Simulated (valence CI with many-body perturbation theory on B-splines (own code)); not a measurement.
Values are calculated unless marked as measured or tabulated.
Es59+: what each term of the Hamiltonian does

Level of theory: configuration interaction combined with many-body perturbation theory (CI+MBPT): four valence electrons over a frozen Dirac-Fock core [Kr], a basis of 9 s, 9 p, 10 d, 8 f, 5 g, 3 h, 1 i functions for each j, with the one-electron correlation potential Σ1 (screened to all orders), the two-electron term Σ2, the three-electron term Σ3, Breit, model QED; selected single and double excitations, second order for the rest (own B-spline code, finite nucleus).

No measured spectrum was set against this ion. As an estimate, large intervals hold to a few tenths of a per cent, small ones and those within an open d or f shell to about a per cent. The list stops below the first excitations out of the core. Only levels of the ground parity were solved; by the run's estimate the other parity begins above the list, which can be wrong where configurations are misplaced.

Each rung adds one term. CI alone is the Dirac-Coulomb CI over the frozen core; QED comes last and gives the full result, which names the levels. Energies are above (4d3/2^4) J=0 on the same rung, in cm⁻¹.

Levels are named by their leading jj configuration (3d3/2^4 stands for four electrons in 3d with j = 3/2), which in mixed levels can hold well under half, so a name can repeat and another be missing. Letters in brackets count levels of one name in rising energy.

| Level | CI alone | Σ1 | Σ2 | Σ3 | Breit | QED | Full |
| --- | --- | --- | --- | --- | --- | --- | --- |
| (4d3/2^3 4d5/2) J=1 | 646344 | +1725 | +1488 | +619 | -11085 | +1573 | 640665 |
| (4d3/2^3 4d5/2) J=4 | 714174 | +1750 | -1814 | -290 | -14628 | +1575 | 700767 |
| (4d3/2^3 4d5/2) J=2 | 728533 | +1755 | -1137 | -15 | -12631 | +1588 | 718092 |
| (4d3/2^3 4d5/2) J=3 | 743796 | +1759 | -2257 | -379 | -12906 | +1583 | 731596 |
| (4d3/2^2 4d5/2^2) J=2 [a] | 1333210 | +3438 | +2282 | +608 | -22352 | +3136 | 1320320 |
| (4d3/2^2 4d5/2^2) J=0 [a] | 1335010 | +3445 | +3665 | -163 | -21552 | +3146 | 1323560 |
| (4d3/2^2 4d5/2^2) J=4 [a] | 1358040 | +3467 | +662 | +329 | -25062 | +3150 | 1340590 |
| (4d3/2^2 4d5/2^2) J=3 [a] | 1364000 | +3467 | +559 | -13 | -23686 | +3152 | 1347480 |
| (4d3/2^2 4d5/2^2) J=5 | 1388510 | +3479 | -1552 | -182 | -26823 | +3146 | 1366580 |
| (4d3/2^2 4d5/2^2) J=6 | 1409180 | +3492 | -2937 | -107 | -29155 | +3148 | 1383620 |
| (4d3/2^2 4d5/2^2) J=1 | 1407380 | +3473 | +472 | -250 | -22910 | +3155 | 1391320 |
| (4d3/2^2 4d5/2^2) J=3 [b] | 1421130 | +3468 | -1024 | -423 | -24515 | +3142 | 1401780 |
| (4d3/2^2 4d5/2^2) J=4 [b] | 1432420 | +3484 | -1552 | -1228 | -26240 | +3152 | 1410030 |
| (4d3/2^2 4d5/2^2) J=2 [b] | 1435640 | +3474 | -630 | -411 | -24340 | +3152 | 1416890 |
| (4d3/2^2 4d5/2^2) J=2 [c] | 1491540 | +3463 | +1688 | -944 | -22735 | +3150 | 1476160 |
| (4d3/2^2 4d5/2^2) J=4 [c] | 1521260 | +3482 | -2702 | -1039 | -24481 | +3155 | 1499670 |
| (4d3/2^2 4d5/2^2) J=2 [d] | 1583130 | +3496 | -2002 | -1954 | -22676 | +3167 | 1563160 |
| (4d3/2^2 4d5/2^2) J=0 [b] | 1664010 | +3501 | -347 | -2430 | -20921 | +3181 | 1646990 |

The middle columns are the shifts that each term adds.

Question: How does the ionisation energy move along the ladder, and which term matters most?

Answer: CI alone 3865.1, + Σ1 3868.2, + Σ2 3871.1, + Σ3 3871.1, + Breit 3867.2, + QED 3867.4 eV. The largest step is Breit, -3.9 eV. NIST lists 3866 ± 7 eV (theoretical).

The run behind this took 1.8 min of wall time on one thread of Intel Xeon 6975P-C (Granite Rapids). The host was shared with other jobs.
